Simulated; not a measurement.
Coupled-cluster diagnostics for Be(CCH)2 (C4H2Be).

Geometry of the singlet (r2SCAN-D4/def2-SVP):

```xyz
7

Be   -0.001   -0.003    0.005
C    -1.590   -0.205   -0.320
C    -2.782   -0.355   -0.565
H    -3.829   -0.488   -0.781
C     1.589    0.201    0.326
C     2.782    0.356    0.563
H     3.830    0.494    0.772
```

Correlated methods freeze 4 core orbitals.

Problem. Estimate the CCSD(T) correlation energy, the shares of MP2 and (T), T1 and the reference's ⟨S²⟩ for: charge 0, singlet, own geometry in def2-TZVPP; charge 1, doublet, vertical in def2-TZVPP; and the rough time on 4 threads of Arm Neoverse V2 on a shared host.

Solution. 
| state | basis | correlation (eV) | MP2 share (%) | (T) share (%) | T1 | ⟨S²⟩ (pure) | wall time |
| --- | --- | --- | --- | --- | --- | --- | --- |
| charge 0, singlet, own geometry | def2-TZVPP | -19.475 | 92.1 | 5.1 | 0.014 | 0.00 (0.00) | 15 s |
| charge 1, doublet, vertical | def2-TZVPP | -17.933 | 89.5 | 4.9 | 0.034 | 0.79 (0.75) | 5.6 min |
Customary marks for T1 are 0.02 (closed shells), 0.045 (open shells) and about 0.05 (3d metals). T1 exceeds 0.02 in 1 of 2 rows and 0.045 in 0; the higher it lies, the less the single-reference result can be trusted.
